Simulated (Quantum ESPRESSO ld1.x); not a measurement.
No2+, configuration [Xe] 4f14 5d10 5f14 6s1.75 6p6 6f0.25 (fractional occupations, a model configuration). All-electron calculation, Dirac Kohn-Sham, exchange-only LDA, spin-unpolarised, spherical densities, point nucleus; open shells fill j = l - 1/2 first. Program: ld1.x of Quantum ESPRESSO 7.5.

Unscreened Slater integrals over Kohn-Sham orbitals (hartree). Large and small components are both included. Empty in this configuration: 6f7/2.

| integral | value |
|---|---|
| F0(6f5/2,6f5/2) | 0.12507 |
| F2(6f5/2,6f5/2) | 0.068872 |
| F4(6f5/2,6f5/2) | 0.045807 |
| F0(6f5/2,5f7/2) | 0.15876 |
| F2(6f5/2,5f7/2) | 0.0095840 |
| F4(6f5/2,5f7/2) | 0.0024810 |
| G2(6f5/2,5f7/2) | 0.0017909 |
| G4(6f5/2,5f7/2) | 0.0013264 |
| G6(6f5/2,5f7/2) | 0.0010141 |
| F0(6f5/2,5f5/2) | 0.15884 |
| F2(6f5/2,5f5/2) | 0.0090188 |
| F4(6f5/2,5f5/2) | 0.0023033 |
| G0(6f5/2,5f5/2) | 0.0017825 |
| G2(6f5/2,5f5/2) | 0.0017343 |
| G4(6f5/2,5f5/2) | 0.0012787 |
| F0(6f5/2,6p3/2) | 0.15772 |
| F2(6f5/2,6p3/2) | 0.017559 |
| G2(6f5/2,6p3/2) | 0.0019346 |
| G4(6f5/2,6p3/2) | 0.0014551 |
| F0(6f5/2,6f7/2) | 0.12472 |
| F2(6f5/2,6f7/2) | 0.068752 |
| F4(6f5/2,6f7/2) | 0.045760 |
| G2(6f5/2,6f7/2) | 0.068746 |
| G4(6f5/2,6f7/2) | 0.045758 |
| G6(6f5/2,6f7/2) | 0.033796 |
| F0(5f7/2,5f7/2) | 0.85944 |
| F2(5f7/2,5f7/2) | 0.41987 |
| F4(5f7/2,5f7/2) | 0.27264 |
| F6(5f7/2,5f7/2) | 0.19976 |
| F0(5f7/2,5f5/2) | 0.87496 |
| F2(5f7/2,5f5/2) | 0.42818 |
| F4(5f7/2,5f5/2) | 0.27835 |
| G2(5f7/2,5f5/2) | 0.42736 |
| G4(5f7/2,5f5/2) | 0.27792 |
| G6(5f7/2,5f5/2) | 0.20377 |
| F0(5f7/2,6p3/2) | 0.63905 |
| F2(5f7/2,6p3/2) | 0.26476 |
| G2(5f7/2,6p3/2) | 0.16308 |
| G4(5f7/2,6p3/2) | 0.12054 |
| F0(5f7/2,6f7/2) | 0.15803 |
| F2(5f7/2,6f7/2) | 0.0096675 |
| F4(5f7/2,6f7/2) | 0.0026295 |
| F6(5f7/2,6f7/2) | 0.0014785 |
| G0(5f7/2,6f7/2) | 0.0021624 |
| G2(5f7/2,6f7/2) | 0.0020801 |
| G4(5f7/2,6f7/2) | 0.0015250 |
| G6(5f7/2,6f7/2) | 0.0011628 |
| F0(5f5/2,5f5/2) | 0.89123 |
| F2(5f5/2,5f5/2) | 0.43739 |
| F4(5f5/2,5f5/2) | 0.28478 |
| F0(5f5/2,6p3/2) | 0.64490 |
| F2(5f5/2,6p3/2) | 0.26130 |
| G2(5f5/2,6p3/2) | 0.15383 |
| G4(5f5/2,6p3/2) | 0.11480 |
| F0(5f5/2,6f7/2) | 0.15813 |
| F2(5f5/2,6f7/2) | 0.0091294 |
| F4(5f5/2,6f7/2) | 0.0024690 |
| G2(5f5/2,6f7/2) | 0.0020447 |
| G4(5f5/2,6f7/2) | 0.0014898 |
| G6(5f5/2,6f7/2) | 0.0011350 |
| F0(6p3/2,6p3/2) | 0.55381 |
| F2(6p3/2,6p3/2) | 0.30154 |
| F0(6p3/2,6f7/2) | 0.15681 |
| F2(6p3/2,6f7/2) | 0.017191 |
| G2(6p3/2,6f7/2) | 0.0017073 |
| G4(6p3/2,6f7/2) | 0.0013356 |
| F0(6f7/2,6f7/2) | 0.12437 |
| F2(6f7/2,6f7/2) | 0.068641 |
| F4(6f7/2,6f7/2) | 0.045720 |
| F6(6f7/2,6f7/2) | 0.033781 |

Timing: the calculation behind this needed 0.95 s (wall time) on one thread of Intel Xeon at 2.6 GHz. The host was shared with other jobs.
